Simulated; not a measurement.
Molecule: hydrogen bromide with 1 H2O, sum formula H₃OBr (charge 0, singlet). 
Geometry from a B3LYP-D3(BJ)/def2-TZVP optimisation:
```
O
H 1 0.9639
H 1 0.9639 2 106.03
H 1 1.8713 2 111.85 3 122.18
Br 4 1.4479 2 155.96 1 171.84
```
Charge 0, spin multiplicity 1.

Quantity: vertical triplet-singlet gap (E(triplet) - E(singlet); each state is the SCF solution reached for its spin), in kcal/mol. Cores are frozen in the correlated levels unless marked. Open shells are spin-unrestricted. Spin-orbit coupling is left out. The frozen core is the preceding noble-gas configuration, with the filled d and f shells of earlier blocks. No relativistic terms. 

```csv
level,program,vertical triplet-singlet gap (kcal/mol)
HF/def2-SVPD,unnamed code,156.0
HF/def2-TZVPPD,unnamed code,153.1
SVWN5/def2-TZVPD,unnamed code,146.6
r2SCAN/def2-TZVPD,unnamed code,153.1
PBE0/def2-TZVPD,unnamed code,155.1
CAM-B3LYP/def2-TZVPD,unnamed code,157.9
wB97X-V/def2-TZVPD,unnamed code,163.2
B2PLYP/def2-TZVPD,unnamed code,157.8
MP2/aug-cc-pVDZ,unnamed code,160.1
MP2/def2-SVPD,unnamed code,165.0
MP2/def2-TZVPPD,unnamed code,163.0
SCS-MP2/aug-cc-pVDZ,unnamed code,161.5
SCS-MP2/def2-SVPD,unnamed code,165.7
SCS-MP2/aug-cc-pVTZ,unnamed code,162.2
SCS-MP2/def2-TZVPPD,unnamed code,164.2
CCSD/def2-SVPD,unnamed code,161.7
CCSD/aug-cc-pVTZ,unnamed code,158.8
CCSD/def2-TZVPPD,unnamed code,160.4
CCSD(T)/def2-SVPD,unnamed code,161.6
CCSD(T)/aug-cc-pVTZ,unnamed code,158.7
```
